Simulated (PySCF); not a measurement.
# Gd(NC)3 relaxed at several levels

Computed with PySCF 2.14.0, def2-SVP on the ligands, density fitting, scalar-relativistic core potentials, no spin-orbit coupling, vacuum. Each row is relaxed at its own level from the same template. Distances are means of the shortest metal–ligand contacts, charges and spins Mulliken's; removal energies are rigid, with the ligand's formal charge and no counterpoise, so too large; for an anion taken off a cation in vacuum most of it is the attraction of opposite charges, and multiply charged cations can part far more cheaply with an electron moved from ligand to metal. lcecp potentials hold a fixed number of 4f electrons in the core, out of states, spins and gaps. Ligands: NC cyanide bound by N.

| level | basis on the metal | point group | M–NC (Å) | charge on M (e) | removal of one NC (eV) | strongest infrared band, degenerate modes summed (cm⁻¹) | unstable modes (below −25 cm⁻¹) |
| --- | --- | --- | --- | --- | --- | --- | --- |
| BP86 | lcecp-1-SVP with ECP53 | D3h | 2.231 | 1.23 | 8.83 | – | 1 (soft) |
| r2SCAN | lcecp-1-SVP with ECP53 | D3h | 2.232 | 1.40 | 8.86 | – | not given |

Task: What does the calculation give for PBE0, lcecp-1-SVP with ECP53?

Result: point group: D3h, M–NC (Å): 2.224, charge on M (e): 1.40, removal of one NC (eV): 8.92, strongest infrared band, degenerate modes summed (cm⁻¹): 2130, unstable modes (below −25 cm⁻¹): 0 (lowest -15 cm⁻¹, within noise).
```xyz
7

Gd    0.0000    0.0000    0.0000
N     2.2238    0.0000    0.0000
C     3.4108    0.0000    0.0000
N    -1.1119    1.9258    0.0000
C    -1.7054    2.9538    0.0000
N    -1.1119   -1.9258    0.0000
C    -1.7054   -2.9538    0.0000
```

Members with unstable modes aren't minima as they stand: saddle points kept by symmetry or, where the modes are soft, flat surfaces and noise. One start shape was tried for each, so a minimum needn't be the lowest isomer.

Timing: 11 timed runs behind this (inputs of 7 atoms) needed 1 to 51 s of wall time each (median 20 s), on 2 threads of various AMD EPYC, Arm Neoverse and Intel Xeon processors. The hosts were shared, so the times are rough.
